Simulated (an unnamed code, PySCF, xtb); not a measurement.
Reaction R1 → P1, each structure at its B3LYP-D3(BJ)/def2-TZVP stationary point, reached from a drawn start; harmonic modes at that level show minima.
R1, BClH6OSi (SMILES BO[SiH3].Cl) (charge 0, multiplicity 1):
```xyz
10

Si    -1.352     0.281     0.313
O      0.279     0.023     0.018
B      1.397     0.569     0.556
H     -1.929    -1.006     0.742
H     -1.960     0.730    -0.953
H     -1.496     1.308     1.366
H      1.298     1.401     1.410
H      2.451     0.190     0.148
Cl     0.690    -2.200    -2.264
H      0.623    -1.296    -1.338
```
P1, BClH6OSi (SMILES BO.[SiH3]Cl) (charge 0, multiplicity 1, Z-matrix in Å and degrees):
```
Si
H 1 1.4728
H 1 1.4733 2 111.46
H 1 1.4748 2 111.12 3 -124.43
Cl 1 2.0825 2 108.09 4 -117.20
H 5 2.4092 1 98.43 2 -86.19
O 6 0.9679 5 162.78 1 22.39
B 7 1.3461 6 113.70 5 16.48
H 8 1.1926 7 117.47 6 179.94
H 8 1.1998 9 121.89 7 -179.80
```

P less R. No zero-point or thermal terms. One arrangement of each flexible species, with no search for the lowest. No counterpoise correction.

Cores are frozen in the correlated methods. CBS(a, b) extrapolates the correlation energy as X⁻³ and adds the Hartree–Fock energy of set b.

Run with the unnamed code (Gaussian basis) for Hartree–Fock, density functionals and correlated methods; PySCF for the D3/D4 terms; xtb for the GFN methods. All values are computed, each at the level named.

The comparison value is -6.9 kJ/mol (MP2/CBS(aug-cc-pV(T+d)Z, aug-cc-pV(Q+d)Z) + ΔCCSD(T)/aug-cc-pV(T+d)Z). It is a level with limits of its own, not the exact answer.

**Question.** Order these levels by how close they come to the comparison value for the reaction energy, closest first: CCSD(T)/aug-cc-pV(T+d)Z, GFN1-xTB, PBE0-D4/def2-TZVPPD, r2SCAN/def2-TZVPPD, HF/aug-cc-pV(Q+d)Z. Give each level's value less the comparison value.

**Answer.** GFN1-xTB (1.2 kJ/mol), CCSD(T)/aug-cc-pV(T+d)Z (4.0 kJ/mol), r2SCAN/def2-TZVPPD (-4.9 kJ/mol), HF/aug-cc-pV(Q+d)Z (6.9 kJ/mol), PBE0-D4/def2-TZVPPD (-8.4 kJ/mol)

The unnamed code is an electronic-structure program.
